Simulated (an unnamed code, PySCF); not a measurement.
Process, species as SMILES: [CH2][SiH](C)[SiH3] -> [CH2-][SiH](C)[SiH3] (an electron is taken up)
Structures are relaxed separately at B3LYP-D3(BJ)/def2-TZVP in the unnamed code, one conformer each, not searched for the lowest. Frequencies are from the unnamed code or PySCF.

Quantity: adiabatic electron affinity (0 K, with B3LYP-D3(BJ) harmonic zero-point energies), positive where the reaction releases energy, in eV. Correlated levels leave the core frozen unless marked. Open shells are spin-unrestricted. No spin-orbit coupling. Non-relativistic. Anions need diffuse functions: aug- sets have them; def2-D sets add few; the other sets have none. CBS marks a two-point X^-3 extrapolation of the correlation energy; Hartree-Fock from the larger set. The bracket is a focal-point correction in the basis named.

```tsv
level	program	adiabatic electron affinity (eV)
HF/cc-pV(Q+d)Z	unnamed code	-0.34
BLYP/def2-TZVPD	unnamed code	1.23
PBE0-D4/def2-TZVPD	unnamed code + dftd4	1.20
PBE0/def2-QZVPP	unnamed code	1.15
HSE06/def2-TZVPD	unnamed code	1.16
CAM-B3LYP/def2-TZVPD	unnamed code	1.16
LC-wPBE-D4/def2-TZVPD	unnamed code + dftd4	1.11
RI-MP2/CBS(aug-cc-pV(T+d)Z,aug-cc-pV(Q+d)Z)	unnamed code	1.44
SCS-MP2/cc-pV(D+d)Z	unnamed code	0.62
RI-MP2/CBS(aug-cc-pV(T+d)Z,aug-cc-pV(Q+d)Z)+[CCSD(T)-MP2]/aug-cc-pV(T+d)Z	unnamed code	1.34
```
